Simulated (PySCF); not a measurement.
Gas-phase reaction: 4 C₂F₆ + C₄H₈ (trans-2-butene) = 4 C₂HF₃ + 4 CHF₃

Computed with PySCF and rigid-rotor harmonic-oscillator thermochemistry at 1 bar. † marks an energy on the PBE0/def2-TZVP geometry and frequencies; other levels use their own. All species are closed-shell singlets.

LDA/def2-TZVP† gives ΔH°(298 K) = 690 kJ.

**Question.** What do PBE/def2-SVP, BLYP/def2-TZVP†, r2SCAN/def2-TZVP† give?

**Answer.** PBE/def2-SVP: 640 kJ; BLYP/def2-TZVP†: 418 kJ; r2SCAN/def2-TZVP†: 628 kJ. For scale, ΔH°(298 K) is 690 kJ at this level, 625 kJ at ωB97M-V/def2-TZVP†, and runs from 265 to 724 kJ over the 19 levels computed.
